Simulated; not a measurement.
`C[O][Ti]([OH])([F])[O][SiH3]` + H–F → `C[O][Ti]([OH])([F])[F]` + silanol  (ligand exchange at a Ti–O bond)

Computed with an electronic-structure code on PBE0-D4/def2-TZVP structures; ΔE is electronic, products minus reactants. CCSD(T)/CBS adds triple-zeta CCSD(T) − MP2 to the extrapolated MP2 energy (def2 sets, frozen cores). This one scheme is used for every species. Functionals use def2-TZVPP. For Ti outer-core shells are correlated without core-valence functions, which leaves a few kJ/mol of doubt a bond. Scalar relativity is left out up to krypton. Each species was taken in one conformer, which may not be the lowest.

`C[O][Ti]([OH])([F])[O][SiH3]`:

Cartesian coordinates in Å:
```
C 0.740 -2.411 -0.650
O -0.306 -1.495 -0.584
Ti -1.129 0.052 -0.476
O -2.460 -0.046 0.722
F -1.785 0.482 -2.066
O 0.047 1.303 0.033
Si 0.948 2.453 0.772
H 0.540 -3.252 0.020
H 1.683 -1.940 -0.355
H 0.839 -2.792 -1.671
H -2.800 -0.756 1.266
H 1.128 3.609 -0.142
H 0.274 2.905 2.017
H 2.280 1.889 1.116
```

H–F:

```xyz
2

F     0.400    0.164    0.159
H    -0.400   -0.164   -0.159
```

`C[O][Ti]([OH])([F])[F]`:

Z-matrix (Å, degrees):
```
C
O 1 1.393
H 1 1.094 2 109.8
H 1 1.093 2 110.0 3 119.9
H 1 1.093 2 110.0 3 -119.9
Ti 2 1.744 1 170.6 3 -179.0
F 6 1.766 2 109.2 1 -59.1
O 6 1.784 2 110.2 1 -179.5
F 6 1.766 2 109.2 1 60.2
H 8 0.957 6 135.4 2 -0.0
```

`O[SiH3]`:

Z-matrix (Å, degrees):
```
Si
O 1 1.648
H 1 1.489 2 111.7
H 1 1.489 2 111.7 3 120.9
H 1 1.481 2 105.9 3 -119.6
H 2 0.957 1 117.9 3 -60.5
```

Is it downhill or uphill in electronic energy at CCSD(T)/CBS, and by how much? (Estimate.)

Computed: Downhill: ΔE = -12.1 kJ/mol.

What do these levels give: PBE-D4, r2SCAN-D4, PBE0-D4, ωB97M-V, B2PLYP, PBE, r2SCAN, HF/def2-TZVPP, SCS-MP2/def2-TZVPP, CCSD/def2-TZVPP, HF/def2-QZVPP, MP2/CBS(def2)? (Estimate.)

Computed: PBE-D4 -28.3, r2SCAN-D4 -29.5, PBE0-D4 -23.2, ωB97M-V -27.3, B2PLYP -25.3, PBE -34.6, r2SCAN -31.7, HF/def2-TZVPP -24.2, SCS-MP2/def2-TZVPP -16.7, CCSD/def2-TZVPP -16.5, HF/def2-QZVPP -23.8, MP2/CBS(def2) -10.4 kJ/mol.

Largest T1 diagnostic among the species: 0.023, so the coupled-cluster value is less sure than usual.

The D4 term adds +9.9 kJ/mol with B3LYP and +6.0 kJ/mol with PBE0; it sums over pairs of atoms, weighted by their polarisabilities, and B3LYP, whose exchange is more repulsive, gets the larger term. In def2-TZVPP, CCSD(T) changes the Hartree–Fock value by +9.3 kJ/mol (the triples alone add +1.6 kJ/mol) and MP2 changes it by +10.9 kJ/mol. From PBE to PBE0 (25 % exact exchange), in def2-TZVPP and without D4, ΔE moves by +5.5 kJ/mol.

B3LYP here is the variant with VWN-RPA as its local correlation; programs differ in this.

Wall-clock times of runs on species here (2 to 14 atoms): CCSD(T)/def2-QZVPP single point, 0.75 s on 2 threads; PBE-D4/def2-TZVPP single point (4 runs), 0.2 to 3.3 s each on 2 to 3 threads, plus one NVIDIA H100 GPU for 2 of the runs; B97M-V/def2-TZVPP single point (3 runs), 0.45 to 3.5 s each on 2 to 3 threads, plus one NVIDIA H100 GPU for one of the runs; wB97M-V/def2-TZVPP single point (4 runs), 0.55 to 6.5 s each on 2 to 3 threads, plus one NVIDIA H100 GPU for 2 of the runs; CCSD(T)/def2-TZVPP single point (4 runs), 0.25 to 19 s each on 2 to 3 threads, plus one NVIDIA H100 GPU for 2 of the runs; PBE0-D4/def2-TZVP relaxation (4 runs), 0.76 to 54 s each on 2 to 3 threads, plus one NVIDIA H100 GPU for 2 of the runs. The processor was AMD EPYC 7R13 (where recorded). Some hosts and some GPUs were shared with other jobs. The program was a development build.
